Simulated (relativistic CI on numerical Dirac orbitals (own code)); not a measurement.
**Slater and spin-orbit integrals, Ds109+**

Method of calculation: Dirac equation for one electron, model QED (radiative potential, 1s self-energy scaled to tabulated hydrogen-like ionisation energies) (own radial code, finite nucleus).

Slater integrals F^k, G^k are unscaled and averaged over j, outside the closed core (none); ζ comes from projecting the Hamiltonian with its Breit term on Σ l·s of the shell.

- 2p: ζ(2p) = 6.1501e+07 cm⁻¹; <r>(2p) = 0.03838, <r^2>(2p) = 0.001857 (bohr units).
- 3p: ζ(3p) = 1.8323e+07 cm⁻¹; <r>(3p) = 0.09932, <r^2>(3p) = 0.01164 (bohr units).
- 3d: ζ(3d) = 2.3793e+06 cm⁻¹; <r>(3d) = 0.09031, <r^2>(3d) = 0.009405 (bohr units).

Averages of the first 10 configurations, taken without configuration mixing, which lowers the lowest level and can move excited configurations by several eV; other configurations of the list can lie among them:

```csv
Configuration,Parity,States,Average energy above the lowest level (eV)
1s,even,2,0
2s,even,2,150347
2p,odd,6,157647
3s,even,2,181717
3p,odd,6,183896
3d,even,10,185467
4s,even,2,192171
4p,odd,6,193071
4d,even,10,193726
4f,odd,14,193935
```

Cost: a run of the calculation behind this took 1.5 s of wall time on one thread (processor not recorded).
